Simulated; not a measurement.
The same redistribution along the group Mg, Zn, Cd.

Computed with an electronic-structure code on PBE0-D4/def2-TZVP structures; ΔE is electronic, products minus reactants. CCSD(T)/CBS is the MP2 limit (def2-TZVPP, def2-QZVPP) plus CCSD(T) − MP2 in def2-TZVPP, frozen cores. DFT in def2-TZVPP. def2 core potentials past Kr. For Cd, Ge, Mg outer-core shells are correlated without core-valence functions, which leaves a few kJ/mol of doubt a bond. Scalar relativity is left out up to krypton. Each species was taken in one conformer, which may not be the lowest.

```tsv
reaction	r2SCAN-D4 (kJ/mol)	B97M-V (kJ/mol)	PBE-D4 (kJ/mol)	ωB97M-V (kJ/mol)	CCSD(T)/CBS(def2) (kJ/mol)
`[OH][Mg][O][SiH3]` + `[F][GeH2][O][SiH3]` → `[SiH3][O][Mg][O][SiH3]` + `[OH][GeH2][F]`	-23	-26	-23	-21	-25
`[OH][Zn][O][SiH3]` + `[F][GeH2][O][SiH3]` → `[SiH3][O][Zn][O][SiH3]` + `[OH][GeH2][F]`	-7	-7	-5	-7	-7
`[OH][Cd][O][SiH3]` + `[F][GeH2][O][SiH3]` → `[SiH3][O][Cd][O][SiH3]` + `[OH][GeH2][F]`	-6	-7	-5	-8	-5
```

Largest T1 diagnostic: 0.016, for `[OH][Zn][O][SiH3]`.

Wall times of runs on species here: PBE0-D4/def2-TZVP vibrational analysis (8 runs), 44 s to 2.7 min each. They ran on 2 to 4 threads of various AMD EPYC and Arm Neoverse processors (where recorded), plus one NVIDIA H100 GPU for 2 of the runs. Some shared hosts and GPUs; development build.
